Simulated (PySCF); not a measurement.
Someone meant to run CASSCF(4,5)/STO-3G (PySCF) on C2H6AlCl, triplet, geometry from GFN2-xTB (such geometries of metal compounds can be far from the true shape) (a higher spin typed on purpose: for a closed-shell molecule this is an excited state).

Input for PySCF:
```python
from pyscf import gto, scf, mcscf
import numpy

mol = gto.Mole()
mol.atom = '''
    Al    0.27664364    0.58645733    0.37557235
    C     1.86366038   -0.79424511   -0.10523736
    H     1.48910464   -1.74724887   -0.46464573
    H     2.52927026   -0.92151244    0.73957456
    H     2.35670155   -0.25398768   -0.90881866
    C    -0.26837980   -0.98023549    1.75563119
    H    -0.48017367   -1.91904057    1.25416244
    H    -1.17868337   -0.56240006    2.17690490
    H     0.49088133   -1.09933307    2.51870326
    Cl   -1.08089127    0.56038006   -1.18239320
'''
mol.basis = 'sto-3g'
mol.spin = 2
mol.verbose = 3
mol.build()

mf = scf.ROHF(mol)
mf.kernel()
mc = mcscf.CASSCF(mf, 5, 4)
mc.fix_spin_(ss=2.0)
mc.max_cycle_macro = 1
mc.kernel()
occ = numpy.linalg.eigvalsh(mc.fcisolver.make_rdm1(mc.ci, mc.ncas, mc.nelecas))[::-1]
ss = mc.fcisolver.spin_square(mc.ci, mc.ncas, mc.nelecas)[0]
print('natural occupations', occ.round(4), ' <S^2>', round(ss, 4))
```

The log (banner, timings and long lists left out):

```
converged SCF energy = -771.850069709374
CASSCF energy = -771.860238087880
CASCI E = -771.860238087880  E(CI) = -2.86179421698341  S^2 = 2.0000000
natural occupations [1.9829 1.0047 0.9949 0.0089 0.0086]  <S^2> 2.0
```

**Question.** Find the mistake and give the fix.

**Answer.** max_cycle_macro is too small. The CASSCF stops unconverged after one macro iteration, at -771.86024 Eh. The log lines above don't say so ("converged" there refers to the ROHF step): check `mc.converged`. Mend: leave the default.
```diff
 mc.fix_spin_(ss=2.0)
-mc.max_cycle_macro = 1
 mc.kernel()
```
The mended run converges to -771.88448 Eh.
